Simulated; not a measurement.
Ideal-gas functions of CH$_{3}$FInNS, SMILES `C=[N][In]([F])[SH]` at 600 K and 1 bar, from a frequency run at PBE0-D4/def2-TZVP.

Molar mass 194.92 g/mol, point group Cs (symmetry number 1), electronic degeneracy 1, moments of inertia 103.672, 335.897, 439.569 u Å². Harmonic wavenumbers (cm⁻¹, unscaled): 62, 63, 112, 120, 242, 280, 363, 509, 517, 568, 697, 1127, 1207, 1503, 1711, 2706, 2985, 3049.

Use S(trans) = R[1.5 ln M + 2.5 ln T − 1.1517]; rotational temperatures θ = 24.2544 K / I; S(rot) = R[ln(√π/σ · √(T³/θAθBθC)) + 1.5]; for each mode x = 1.438777 ν̃/T, S = R[x/(eˣ − 1) − ln(1 − e⁻ˣ)] and H = RT x/(eˣ − 1); 1 cm⁻¹ = 0.0119627 kJ/mol; R = 8.31446 J/(mol·K).

**Question.** By hand: the entropy, in J/(mol·K).

**Answer.** Translation 189.1. Rotation: θ = 0.234, 0.0722, 0.0552 K, giving 126.0. Vibration, mode by mode: 24.17, 24.04, 19.27, 18.70, 12.95, 11.78, 9.73, 7.15, 7.04, 6.36, 4.95, 2.19, 1.88, 1.07, 0.71, 0.09, 0.05, 0.05, in all 152.2. Electronic 0.0. Sum 467.3 J/(mol·K).

**Question.** By hand: H − E and G − E in kJ/mol, counted from the electronic energy.

**Answer.** Zero-point energy ½ × 17821 × 0.0119627 = 106.6; thermal vibration 40.3; translation, rotation and pV give 4 RT = 20.0. H − E = 166.9 kJ/mol, and G − E = 166.9 − 600 × 467.3/1000 = -113.5 kJ/mol.

Vibration gives 33 % of the entropy, 86.2 J/(mol·K) of it from the modes under 150 cm⁻¹: soft modes count most, and the harmonic formula is weakest for them. The sum counts one conformer and one mirror image; others add a mixing term.

Wall-clock times of runs on this molecule (8 atoms): PBE0-D4/def2-TZVP relaxation, 56 s; PBE0-D4/def2-TZVP vibrational analysis, 2 min. They ran on 4 threads of Arm Neoverse V1. The hosts were shared, and the program was a development build.
